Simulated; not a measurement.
All-electron atom: Sg3+ in [Rn] 5f14 6d3. All-electron calculation, scalar-relativistic Kohn-Sham, PBE, spin-polarised, spherical densities, point nucleus; open shells are filled with parallel spins first (spin-orbit coupling, left out, can overturn this in heavy ions). Program: a radial shooting solver on a logarithmic mesh with Libxc functionals.

Unscreened Slater integrals over Kohn-Sham orbitals (hartree). They are taken over the spin-up orbitals.

F0(6d,6d): 0.45791
F2(6d,6d): 0.24651
F4(6d,6d): 0.16527
F0(6d,5f): 0.56884
F2(6d,5f): 0.17058
F4(6d,5f): 0.085782
G1(6d,5f): 0.070445
G3(6d,5f): 0.058691
G5(6d,5f): 0.045968
F0(6d,6p): 0.52734
F2(6d,6p): 0.25639
G1(6d,6p): 0.28389
G3(6d,6p): 0.17871
F0(6d,6s): 0.55387
G2(6d,6s): 0.12943
F0(5f,5f): 1.0500
F2(5f,5f): 0.52808
F4(5f,5f): 0.34850
F6(5f,5f): 0.25746
F0(5f,6p): 0.76807
F2(5f,6p): 0.31774
G2(5f,6p): 0.17521
G4(5f,6p): 0.13448
F0(5f,6s): 0.90853
G3(5f,6s): 0.25890
F0(6p,6p): 0.66050
F2(6p,6p): 0.36246
F0(6p,6s): 0.72752
G1(6p,6s): 0.43216
F0(6s,6s): 0.83299

Derived for the open shells (J is the average intra-shell exchange parameter used in DFT+U). 6d: Racah B = F2/49 - 5 F4/441 = 0.003157 hartree, C = 35 F4/441 = 0.01312 hartree, C/B = 4.15, F4/F2 = 0.670, J = (F2 + F4)/14 = 0.02941 hartree.

Time and hardware: the calculation behind this took 0.32 s (wall time) on one thread (processor not recorded).
